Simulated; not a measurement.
Results of a calculation; reference values are marked as such.
All-electron atom: Fm III in [Rn] 5f12. Level of theory: scalar-relativistic Kohn-Sham, LDA (Slater exchange, VWN5 correlation), spin-polarised, spherical densities, finite nucleus; open shells are filled with parallel spins first (spin-orbit coupling, left out, can overturn this in heavy ions); Fermi nuclear charge, rms radius 5.89 fm (estimated from 0.836 A^(1/3) + 0.57 fm); hard spherical wall at 1.5 bohr (a radial shooting solver on a logarithmic mesh with Libxc functionals).

Unscreened Slater integrals over Kohn-Sham orbitals (eV). They are taken over the spin-up orbitals. Empty in this configuration: 6d.

| integral | value |
|---|---|
| F0(6p,6p) | 25.736 |
| F2(6p,6p) | 13.715 |
| F0(6p,5f) | 27.059 |
| F2(6p,5f) | 13.551 |
| G2(6p,5f) | 6.4938 |
| G4(6p,5f) | 5.8426 |
| F0(6p,6s) | 25.778 |
| G1(6p,6s) | 16.483 |
| F0(6p,6d) | 26.041 |
| F2(6p,6d) | 13.223 |
| G1(6p,6d) | 16.183 |
| G3(6p,6d) | 10.346 |
| F0(5f,5f) | 29.275 |
| F2(5f,5f) | 16.169 |
| F4(5f,5f) | 11.201 |
| F6(5f,5f) | 8.4858 |
| F0(5f,6s) | 27.196 |
| G3(5f,6s) | 8.1251 |
| F0(5f,6d) | 27.464 |
| F2(5f,6d) | 13.199 |
| F4(5f,6d) | 8.4507 |
| G1(5f,6d) | 4.5724 |
| G3(5f,6d) | 5.1133 |
| G5(5f,6d) | 4.6324 |
| F0(6s,6s) | 25.902 |
| F0(6s,6d) | 26.009 |
| G2(6s,6d) | 10.298 |
| F0(6d,6d) | 26.475 |
| F2(6d,6d) | 13.038 |
| F4(6d,6d) | 9.1198 |

Derived for the open shells (J is the average intra-shell exchange parameter used in DFT+U). 5f: F4/F2 = 0.693, F6/F2 = 0.525, J = (286 F2 + 195 F4 + 250 F6)/6435 = 1.388 eV.

The run behind this took 0.22 s of wall time on one thread (processor not recorded).
